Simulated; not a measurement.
## Nudged elastic band run: Ge$_{2}$H$_{6}$

Input file:

```yaml
crystal:
  periodic: [false, false, false]
  atoms:
    - { symbol: Ge, position_ang: [0.399979, 0.007356, 0.017112] }
    - { symbol: Ge, position_ang: [1.101688, -0.006977, 2.303254] }
    - { symbol: H, position_ang: [-0.095342, -0.309895, 3.226924] }
    - { symbol: H, position_ang: [2.181017, -1.0846, 2.532164] }
    - { symbol: H, position_ang: [1.688689, 1.362938, 2.697658] }
    - { symbol: H, position_ang: [1.615682, 0.144829, -0.923074] }
    - { symbol: H, position_ang: [-0.556371, 1.188554, -0.243015] }
    - { symbol: H, position_ang: [-0.337844, -1.302204, -0.325323] }
basis:
  gaussian: { orbitals: def2-SVPD }
hamiltonian:
  xc: lda
neb:
  order_check: false
  images: 7
  f_tol: 0.03
  max_iterations: 60
  final_atoms:
    - { symbol: Ge, position_ang: [0.22661844, 0.01058569, -0.54492147] }
    - { symbol: Ge, position_ang: [0.99598592, -0.00510247, 1.96357015] }
    - { symbol: H, position_ang: [-0.22799606, -0.22861486, 2.87974739] }
    - { symbol: H, position_ang: [2.01635943, -1.1437918, 2.18599204] }
    - { symbol: H, position_ang: [1.65543962, 1.34805798, 2.31205687] }
    - { symbol: H, position_ang: [1.75802162, 0.2177635, -0.23889281] }
    - { symbol: H, position_ang: [-0.3863587, 1.09064178, 0.42443287] }
    - { symbol: H, position_ang: [-0.04057227, -1.28953881, 0.30371497] }
  initial_path:
    images:
      - { positions_ang: [[0.399979, 0.007356, 0.017112], [1.101688, -0.006977, 2.303254], [-0.095342, -0.309895, 3.226924], [2.181017, -1.0846, 2.532164], [1.688689, 1.362938, 2.697658], [1.615682, 0.144829, -0.923074], [-0.556371, 1.188554, -0.243015], [-0.337844, -1.302204, -0.325323]] }
      - { positions_ang: [[0.30123587, 0.00633978, 0.01203054], [1.18199904, -0.00594769, 2.27146685], [-0.06525133, -0.34165097, 3.09172595], [2.25900342, -1.06267078, 2.57287517], [1.70249854, 1.37729385, 2.6980817], [1.6500553, 0.10958799, -0.6729507], [-0.59811848, 1.20875707, -0.3119096], [-0.43392436, -1.29170826, -0.37561992]] }
      - { positions_ang: [[0.20249274, 0.00532356, 0.00694907], [1.26231009, -0.00491837, 2.2396797], [-0.03516066, -0.37340694, 2.95652791], [2.33698985, -1.04074156, 2.61358635], [1.71630807, 1.3916497, 2.69850541], [1.68442859, 0.07434697, -0.4228274], [-0.63986597, 1.22896015, -0.38080419], [-0.53000471, -1.28121252, -0.42591683]] }
      - { positions_ang: [[0.1037496, 0.00430734, 0.00186761], [1.34262113, -0.00388906, 2.20789255], [-0.00506999, -0.40516291, 2.82132986], [2.41497627, -1.01881233, 2.65429752], [1.73011761, 1.40600555, 2.69892911], [1.71880189, 0.03910596, -0.17270411], [-0.68161345, 1.24916322, -0.44969879], [-0.62608507, -1.27071677, -0.47621375]] }
      - { positions_ang: [[0.00500647, 0.00329112, -0.00321386], [1.42293217, -0.00285974, 2.1761054], [0.02502069, -0.43691889, 2.68613181], [2.4929627, -0.99688311, 2.69500869], [1.74392715, 1.4203614, 2.69935281], [1.75317518, 0.00386495, 0.07741919], [-0.72336093, 1.2693663, -0.51859338], [-0.72216543, -1.26022103, -0.52651066]] }
      - { positions_ang: [[0.06040946, 0.00511476, -0.13864076], [1.31619561, -0.00342042, 2.12297158], [-0.0382335, -0.38484288, 2.73453571], [2.37381188, -1.03361028, 2.56775453], [1.72180527, 1.40228555, 2.60252883], [1.75438679, 0.05733959, -0.00165881], [-0.63911037, 1.22468517, -0.28283682], [-0.55176714, -1.26755048, -0.31895425]] }
      - { positions_ang: [[0.11581245, 0.00693841, -0.27406767], [1.20945905, -0.00398111, 2.06983777], [-0.10148769, -0.33276687, 2.7829396], [2.25466106, -1.07033746, 2.44050036], [1.69968338, 1.38420969, 2.50570484], [1.7555984, 0.11081422, -0.08073681], [-0.55485982, 1.18000404, -0.04708026], [-0.38136885, -1.27487992, -0.11139785]] }
      - { positions_ang: [[0.17121545, 0.00876205, -0.40949457], [1.10272249, -0.00454179, 2.01670396], [-0.16474187, -0.28069086, 2.83134349], [2.13551025, -1.10706463, 2.3132462], [1.6775615, 1.36613383, 2.40888086], [1.75681001, 0.16428886, -0.15981481], [-0.47060926, 1.13532291, 0.18867631], [-0.21097056, -1.28220937, 0.09615856]] }
      - { positions_ang: [[0.22661844, 0.01058569, -0.54492147], [0.99598592, -0.00510247, 1.96357015], [-0.22799606, -0.22861486, 2.87974739], [2.01635943, -1.1437918, 2.18599204], [1.65543962, 1.34805798, 2.31205687], [1.75802162, 0.2177635, -0.23889281], [-0.3863587, 1.09064178, 0.42443287], [-0.04057227, -1.28953881, 0.30371497]] }
```

Launched with:

```bash
$ dft run input.yaml --threads 4 --pin off --max-ram 5120MiB --backend cpu --events-out ev --progress --plain --runs-dir out
```

Output, in part (warnings, iteration lines, the closing report on the highest movable image, with atoms numbered from 0):

```
NEB end point (image 0): max|allowed force component| = 1.822e-2 eV/Å (the criterion of neb.relax_end_points is 1.000e-2)
NEB end point (image 8): max|allowed force component| = 9.333e-3 eV/Å (the criterion of neb.relax_end_points is 1.000e-2)
NEB iter   1: max|band force component| = 5.334e0 eV/Å  barrier→ = 2.8392 eV  barrier← = 1.4795 eV  Δτ_max = 0.1956 Å  (224 SCF iters)
NEB iter   2: max|band force component| = 2.045e0 eV/Å  barrier→ = 1.8285 eV  barrier← = 0.4689 eV  Δτ_max = 0.1954 Å  (204 SCF iters)
NEB iter   3: max|band force component| = 1.721e0 eV/Å  barrier→ = 1.3596 eV  barrier← = 0.0000 eV  Δτ_max = 0.2000 Å  (194 SCF iters)
NEB iter   4: max|band force component| = 1.096e0 eV/Å  barrier→ = 1.3596 eV  barrier← = 0.0000 eV  Δτ_max = 0.2000 Å  (179 SCF iters)
NEB iter   5: max|band force component| = 8.564e-1 eV/Å  barrier→ = 1.3596 eV  barrier← = 0.0000 eV  Δτ_max = 0.1992 Å  (186 SCF iters)
NEB iter   6: max|band force component| = 4.426e-1 eV/Å  barrier→ = 1.3462 eV  barrier← = -0.0134 eV  CI = image 7  Δτ_max = 0.0736 Å  (193 SCF iters)
NEB iter   7: max|band force component| = 2.119e-1 eV/Å  barrier→ = 1.3538 eV  barrier← = -0.0058 eV  CI = image 7  Δτ_max = 0.0409 Å  (179 SCF iters)
NEB iter   8: max|band force component| = 9.528e-2 eV/Å  barrier→ = 1.3575 eV  barrier← = -0.0021 eV  CI = image 7  Δτ_max = 0.0235 Å  (170 SCF iters)
NEB iter   9: max|band force component| = 3.526e-2 eV/Å  barrier→ = 1.3588 eV  barrier← = -0.0008 eV  CI = image 7  Δτ_max = 0.0137 Å  (171 SCF iters)
NEB iter  10: max|band force component| = 1.963e-2 eV/Å  barrier→ = 1.3592 eV  barrier← = -0.0004 eV  CI = image 7  Δτ_max = 0.0000 Å  (349 SCF iters)
Total energy: -112944.66400263 eV, -4150.6398454538 hartree
Atom 0 at     0.237553     0.013027    -0.540767 Å, force    -0.002478     0.000133     0.020921 eV/Å
Atom 1 at     0.993803    -0.006250     1.970426 Å, force     0.006795     0.001565     0.000124 eV/Å
Atom 2 at    -0.231196    -0.226906     2.885047 Å, force    -0.003814    -0.000716     0.000077 eV/Å
Atom 3 at     2.010700    -1.146419     2.199923 Å, force    -0.001119     0.000883    -0.000005 eV/Å
Atom 4 at     1.656100     1.343550     2.325682 Å, force    -0.001256    -0.001442     0.000106 eV/Å
Atom 5 at     1.767846     0.217531    -0.245103 Å, force     0.004248     0.000105    -0.006820 eV/Å
Atom 6 at    -0.390161     1.100396     0.406105 Å, force    -0.000583    -0.004788    -0.007846 eV/Å
Atom 7 at    -0.047145    -1.294928     0.284388 Å, force    -0.001793     0.004261    -0.006556 eV/Å
Dipole moment:     0.009449    -0.000364     0.032198 e Å
```

It converged. The highest image is an end point: on this band no image between the ends rises above it. A vibrational analysis next to that end finds imaginary modes (159i cm⁻¹), so it isn't a minimum.

Final band:

| image | path coordinate (Å) | energy (kcal/mol) |
| --- | --- | --- |
| 0 | 0.00 | 0.0 |
| 1 | 0.25 | 0.4 |
| 2 | 0.49 | 3.2 |
| 3 | 0.74 | 9.2 |
| 4 | 0.99 | 18.1 |
| 5 | 1.23 | 26.6 |
| 6 | 1.48 | 30.7 |
| 7 | 1.73 | 31.3 |
| 8 | 1.76 | 31.4 |

Time of the run: 60 s on 4 threads of Arm Neoverse V1, with other jobs on the host, peak memory 0.19 GiB.
